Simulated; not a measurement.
The numbers below are computed, except where a source is named.
The nuclear charge of neutral berkelium is varied continuously with 97 electrons held in [Rn] 5f9 7s2. Code: a radial shooting solver on a logarithmic mesh with Libxc functionals. Model: scalar-relativistic Kohn-Sham, BLYP, spin-unpolarised, spherical densities, finite nucleus; Fermi nuclear charge, rms radius 5.82 fm (estimated from 0.836 A^(1/3) + 0.57 fm). By the Hellmann-Feynman theorem dE/dZ = E(electron-nucleus)/Z, the electronic potential at the nucleus (averaged over a nucleus of fixed radius). The scalar-relativistic energy here is not variational (the density holds large components alone), so the two differ by a part that grows with Z.

[
 {"Z": "96.8", "E (hartree)": "-31878.4190", "E(electron-nucleus)/Z (hartree)": "-841.407", "HOMO": "5f", "e(HOMO) (eV)": "-1.285", "<r> HOMO (bohr)": "1.286"},
 {"Z": "96.9", "E (hartree)": "-31963.8554", "E(electron-nucleus)/Z (hartree)": "-842.940", "HOMO": "5f", "e(HOMO) (eV)": "-2.300", "<r> HOMO (bohr)": "1.269"},
 {"Z": "97", "E (hartree)": "-32049.4504", "E(electron-nucleus)/Z (hartree)": "-844.473", "HOMO": "5f", "e(HOMO) (eV)": "-3.364", "<r> HOMO (bohr)": "1.253"},
 {"Z": "97.1", "E (hartree)": "-32135.2042", "E(electron-nucleus)/Z (hartree)": "-846.008", "HOMO": "7s", "e(HOMO) (eV)": "-4.452", "<r> HOMO (bohr)": "3.904"},
 {"Z": "97.2", "E (hartree)": "-32221.1169", "E(electron-nucleus)/Z (hartree)": "-847.544", "HOMO": "7s", "e(HOMO) (eV)": "-5.080", "<r> HOMO (bohr)": "3.832"},
 {"Z": "97.3", "E (hartree)": "-32307.1886", "E(electron-nucleus)/Z (hartree)": "-849.082", "HOMO": "7s", "e(HOMO) (eV)": "-5.727", "<r> HOMO (bohr)": "3.764"},
 {"Z": "97.4", "E (hartree)": "-32393.4196", "E(electron-nucleus)/Z (hartree)": "-850.621", "HOMO": "7s", "e(HOMO) (eV)": "-6.392", "<r> HOMO (bohr)": "3.701"},
 {"Z": "97.5", "E (hartree)": "-32479.8099", "E(electron-nucleus)/Z (hartree)": "-852.161", "HOMO": "7s", "e(HOMO) (eV)": "-7.074", "<r> HOMO (bohr)": "3.641"},
 {"Z": "97.6", "E (hartree)": "-32566.3598", "E(electron-nucleus)/Z (hartree)": "-853.703", "HOMO": "7s", "e(HOMO) (eV)": "-7.772", "<r> HOMO (bohr)": "3.584"},
 {"Z": "97.7", "E (hartree)": "-32653.0694", "E(electron-nucleus)/Z (hartree)": "-855.247", "HOMO": "7s", "e(HOMO) (eV)": "-8.487", "<r> HOMO (bohr)": "3.531"},
 {"Z": "97.8", "E (hartree)": "-32739.9389", "E(electron-nucleus)/Z (hartree)": "-856.792", "HOMO": "7s", "e(HOMO) (eV)": "-9.217", "<r> HOMO (bohr)": "3.480"},
 {"Z": "97.9", "E (hartree)": "-32826.9686", "E(electron-nucleus)/Z (hartree)": "-858.339", "HOMO": "7s", "e(HOMO) (eV)": "-9.961", "<r> HOMO (bohr)": "3.432"},
 {"Z": "98", "E (hartree)": "-32914.1586", "E(electron-nucleus)/Z (hartree)": "-859.888", "HOMO": "7s", "e(HOMO) (eV)": "-10.721", "<r> HOMO (bohr)": "3.386"}
]

The central difference of E at Z = 97 is -856.744 hartree, to compare with the third column; the second derivative is -15.9 hartree.

Run times: 13 timed runs behind this needed 0.18 to 0.3 s of wall time each (median 0.19 s), on one thread (processor not recorded).
